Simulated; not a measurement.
Species: Cf38+. Configuration: [Kr] 4d10 4f14. Calculated with a radial shooting solver on a logarithmic mesh with Libxc functionals: scalar-relativistic Kohn-Sham, PBE, spin-polarised, spherical densities, finite nucleus; Fermi nuclear charge, rms radius 5.84 fm (estimated from 0.836 A^(1/3) + 0.57 fm).

Normalised radial functions P(r) = r R(r), r in bohr:

```
   r/bohr * 4s, o 4d (the largest magnitude, 2.24, reaches the edge; | marks zero, & curves that meet)
 0.001198                             o    *
 0.001351                             o    *
 0.001523                             o     *
 0.001717                             o     *
 0.001936                             o     *
 0.002183                             o     *
 0.002461                             o      *
 0.002775                             o      *
 0.003129                             o      *
 0.003528                             o      *
 0.003977                             o       *
 0.004485                             o       *
 0.005097                             o       *
 0.005747                             o      *
 0.006479                             o      *
 0.007306                             o     *
 0.008237                             o     *
 0.009287                             o    *
  0.01047                             o   *
  0.01181                             |o*
  0.01331                             *o
  0.01501                            *|o
  0.01692                          *  |o
  0.01908                        *    | o
  0.02151                      *      | o
  0.02445                    *        |  o
  0.02757                   *         |   o
  0.03108                  *          |    o
  0.03505                  *          |     o
  0.03951                   *         |       o
  0.04455                     *       |        o
  0.05023                        *    |          o
  0.05664                            *|           o
  0.06386                             |   *         o
    0.072                             |       *      o
  0.08118                             |            * o
  0.09153                             |             o*
   0.1032                             |            o  *
   0.1173                             |         o   *
   0.1322                             |     o   *
   0.1491                             o  *
   0.1681                       o*    |
   0.1895                *o           |
   0.2137         *  o                |
    0.241    *   o                    |
   0.2717  *  o                       |
   0.3063   * o                       |
   0.3454      o*                     |
   0.3894         o  *                |
   0.4391             o   *           |
    0.499                  o   *      |
   0.5626                      o  *   |
   0.6344                         o * |
   0.7153                           o*|
   0.8064                            o*
   0.9093                             &
    1.025                             &
```

4s: eigenvalue -2975.0 eV, 3 radial nodes at r = 0.0137, 0.0581, 0.157 bohr, <r> = 0.286 bohr, 90 % of the charge inside 0.408 bohr. 4d: eigenvalue -2125.5 eV, 1 radial node at r = 0.150 bohr, <r> = 0.316 bohr, 90 % of the charge inside 0.464 bohr.

The calculation behind this needed 0.23 s of wall time on one thread (processor not recorded).
